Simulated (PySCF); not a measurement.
Isomers of C7H10B2, from PBE0-D3(BJ)/def2-SVP geometry optimisation, gas phase in PySCF. One conformer each, no zero-point energy, no frequencies.

Question: Which is lowest in electronic energy at this level?
A. `[BH2:1][CH2:2][BH:3][c:4]1[cH:5][cH:6][cH:7][cH:8][cH:9]1` with H–B1–C2–B3 -80° and 97°, B1–C2–B3–C4 -91°, C2–B3–C4–C5 4°: A = 3951, B = 982.1, C = 841.3 MHz, dipole 1.58 D
B. `[BH2:1][CH:2]([BH2:3])[c:4]1[cH:5][cH:6][cH:7][cH:8][cH:9]1` with H–B1–C2–B3 120° and -60°, B1–C2–B3–H 60° and -119°, B1–C2–C4–C5 -118°: A = 3625, B = 1111, C = 1004 MHz, dipole 0.54 D
C. `[BH:1]1[CH:2]=[CH:3][B:4]([CH:5]2[CH2:6][CH2:7]2)[CH:8]=[CH:9]1` with C3–B4–C5–C6 -144°: A = 3617, B = 1066, C = 879.4 MHz, dipole 1.76 D

Answer: A. That is `BCBc1ccccc1`, 15.6 kcal/mol below the next.

```
           SMILES                                                    mapped SMILES      E (Eh)  relative (kcal/mol)  relative (kJ/mol)  dipole (D)
      BCBc1ccccc1        [BH2:1][CH2:2][BH:3][c:4]1[cH:5][cH:6][cH:7][cH:8][cH:9]1  -321.82631                  0.0                0.0        1.58
    BC(B)c1ccccc1      [BH2:1][CH:2]([BH2:3])[c:4]1[cH:5][cH:6][cH:7][cH:8][cH:9]1  -321.80147                 15.6               65.2        0.54
B1C=CB(C2CC2)C=C1  [BH:1]1[CH:2]=[CH:3][B:4]([CH:5]2[CH2:6][CH2:7]2)[CH:8]=[CH:9]1  -321.78466                 26.1              109.4        1.76
```

As drawn, the highest has a three-membered ring, which the lowest lacks.

Run times: 3 timed runs behind this (PBE0-D3(BJ)/def2-SVP geometry optimisation; inputs of 19 atoms) took 2.1 to 3.7 min of wall time each, on one thread of various Arm Neoverse and Intel Xeon processors. The hosts were shared with other jobs.
